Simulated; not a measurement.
Start from `C[O][SnH]([OH])[Br]` and change one atom or group to get `C[O][SnH]([CH3])[OH]`.

PBE0-D4/def2-TZVP geometries, multiplicity 1. Each molecule was computed in one conformer, which needn't be the lowest.

Elements past krypton have def2 core potentials. Scalar relativity is left out up to krypton.

| property | `C[O][SnH]([OH])[Br]` |
| --- | --- |
| HOMO energy (B3LYP/def2-TZVPP) / eV | -7.90 |
| HOMO–LUMO gap (B3LYP/def2-TZVPP) / eV | 6.11 |
| HOMO–LUMO gap (PBE/def2-TZVPP) / eV | 4.16 |
| size of the dipole moment (PBE/def2-TZVPP) / D | 1.29 |
| HOMO–LUMO gap (PBE0/def2-TZVPP) / eV | 6.68 |
| size of the dipole moment (ωB97M-V/def2-TZVPP) / D | 1.37 |

(1) What does the change do to each property? (An estimate is asked.)

## Answers

(1) The calculation gave: 
```csv
property,`C[O][SnH]([CH3])[OH]`,shift
HOMO energy (B3LYP/def2-TZVPP) / eV,-7.27,0.63
HOMO–LUMO gap (B3LYP/def2-TZVPP) / eV,6.85,0.74
HOMO–LUMO gap (PBE/def2-TZVPP) / eV,4.92,0.76
size of the dipole moment (PBE/def2-TZVPP) / D,1.72,0.43
HOMO–LUMO gap (PBE0/def2-TZVPP) / eV,7.44,0.76
size of the dipole moment (ωB97M-V/def2-TZVPP) / D,1.93,0.56
```

With PBE0 the HOMO rises by 0.63 eV and the LUMO rises by 1.40 eV, so the gap widens by about 0.77 eV. PBE moves the HOMO by 0.60 eV and ωB97M-V by 0.63 eV. Dipoles are sizes alone; their direction can turn.

B3LYP here is the variant with VWN-RPA as its local correlation; programs differ in this.

Spin–orbit coupling is left out; it splits and shifts lone-pair levels of the heavy atoms by tenths of an eV.

Positive LUMOs are unbound, so they and the gaps depend on the basis.

Wall times of runs on species here (10 to 13 atoms): wB97M-V/def2-TZVPP single point (2 runs), 18 to 23 s each on 2 threads, plus one NVIDIA H100 GPU for one of the runs; PBE0-D4/def2-TZVPP single point (2 runs), 7 to 47 s each on 2 threads, plus one NVIDIA H100 GPU for one of the runs; PBE0-D4/def2-TZVP relaxation (2 runs), 50 s to 2.2 min each on one NVIDIA H100 GPU, with 2 threads. The processor was AMD EPYC 7R13. The hosts and some GPUs were shared, so the times are rough. The program was a development build.
